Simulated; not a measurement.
Values are calculated unless marked as measured or tabulated.
All-electron atom: Fm4+ in [Rn] 5f10.

Level of theory: Dirac Kohn-Sham, LDA (Slater exchange, Perdew-Wang correlation), spin-unpolarised, spherical densities, point nucleus; open shells fill j = l - 1/2 first (a radial shooting solver on a logarithmic mesh with Libxc functionals).

Energy parts (hartree):
| part | energy |
|---|---|
| total | -34902.9707 |
| kinetic | 45254.7252 |
| electron-nucleus | -92304.6880 |
| Hartree | 12689.6787 |
| exchange-correlation | -542.6866 |

Orbitals (lengths in bohr, moments of r in powers of bohr):
orbital	occ.	eigenvalue (hartree)	<r^4>
1s1/2	2	-5237.229	1.232e-07
2s1/2	2	-1011.924	0.00001598
2p1/2	2	-977.9872	8.904e-06
2p3/2	4	-762.9990	0.00001969
3s1/2	2	-263.2738	0.0005687
3p1/2	2	-247.9302	0.0004751
3p3/2	4	-197.3128	0.0008447
3d3/2	4	-173.9891	0.0005225
3d5/2	6	-164.2770	0.0006118
4s1/2	2	-71.44444	0.01109
4p1/2	2	-64.38877	0.01107
4p3/2	4	-50.63630	0.01844
4d3/2	4	-39.72380	0.01841
4d5/2	6	-37.28719	0.02104
4f5/2	6	-22.89369	0.01955
4f7/2	8	-22.21667	0.02082
5s1/2	2	-17.78250	0.1796
5p1/2	2	-14.87521	0.2075
5p3/2	4	-11.28314	0.3502
5d3/2	4	-7.08348	0.5332
5d5/2	6	-6.55080	0.6200
5f5/2	6	-1.92578	2.838
5f7/2	4	-1.84485	3.173
6s1/2	2	-3.86245	3.968
6p1/2	2	-2.96524	5.946
6p3/2	4	-2.34555	11.02

The highest occupied level is 5f7/2 at -50.201 eV. The density falls to 0.001 e/bohr^3 at r = 3.17 bohr. For comparison, the ionisation energy in NIST's Atomic Spectra Database is 55 eV (theoretical). In exact Kohn-Sham theory the highest level is minus the ionisation energy, but local and semilocal functionals leave it too shallow, through self-interaction and a potential that decays too fast; potentials with the right tail come closer. Summed over all electrons, <r^2> = 44.51 bohr^2, which gives a Langevin (diamagnetic) susceptibility term of -35.3 x 10^-6 cm^3/mol.

Beside tabulated values, note that spin-unpolarised runs miss the spin-polarisation part of the exchange energy of open shells.

The calculation behind this took 0.22 s of wall time on one thread (processor not recorded).
